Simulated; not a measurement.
Reactions of F₃GeH₃Si (`F[Si](F)(F)[GeH3]`).

Calculated with an electronic-structure code (gas phase, PBE0-D4/def2-TZVP geometries, no zero-point term in ΔE). CCSD(T)/CBS adds triple-zeta CCSD(T) − MP2 to the extrapolated MP2 energy (def2 sets, frozen cores). This one scheme is used for every species, atoms too. Open shells (•) are unrestricted, without spin–orbit coupling. Spin–orbit coupling would lower the free atoms: a little for F, Si; clearly for Ge. For Ge, Se outer-core shells are correlated without core-valence functions, so the limit isn't a true one: a few kJ/mol of doubt a bond, and 10 to 20 or more in all where bonds break to atoms. Scalar relativity is left out up to krypton. Each species was taken in one conformer, which may not be the lowest.

```tsv
reaction	CCSD(T)/def2-SVP (kJ/mol)
`F[Si](F)(F)[GeH3]` + `NB(O)Cl` → `NB(Cl)[O][GeH3]` + `F[SiH](F)F`	-18
`F[Si](F)(F)[GeH3]` + CH₃SH → `CS[Si](F)(F)F` + GeH₄	-54
`F[Si](F)(F)[GeH3]` + CH₃OH → `CO[Si](F)(F)F` + GeH₄	-114
`F[Si](F)(F)[GeH3]` → `[F][GeH3]` + `F[Si]F`	219
`F[Si](F)(F)[GeH3]` + HCl → `F[Si](F)(Cl)[GeH3]` + H–F	52
`F[Si](F)(F)[GeH3]` + H₂S → `F[Si](F)(F)S` + GeH₄	-49
`F[Si](F)(F)[GeH3]` + H₂Se → `F[Si](F)(F)[SeH]` + GeH₄	-45
`F[Si](F)(F)[GeH3]` + `[SiH3]S` → `[SiH3][S][GeH3]` + `F[SiH](F)F`	-46
`F[Si](F)(F)[GeH3]` → `F[SiH](F)F` + `[GeH2]`	163
`F[Si](F)(F)[GeH3]` → 3 F• + Ge• + 3 H• + Si•	2650
```

(1) Give the CCSD(T)/CBS values in the same order. (An estimate is asked.)

Largest T1 diagnostic: 0.015, for `F[Si]F`.

## Answers

(1) The calculation gave: -13, -51, -110, 258, 49, -48, -49, -47, 174, 2921 kJ/mol.

Wall times of runs on species here (2 to 10 atoms): CCSD(T)/def2-SVP single point (21 runs), 0.1 to 10 s each; PBE0-D4/def2-TZVP relaxation (21 runs), 0.6 to 54 s each; PBE0-D4/def2-TZVP vibrational analysis (21 runs), 1.2 s to 2.6 min each. They ran on 2 to 4 threads of various AMD EPYC, Arm Neoverse and Intel Xeon processors (where recorded). Some hosts were shared, and the program was a development build.
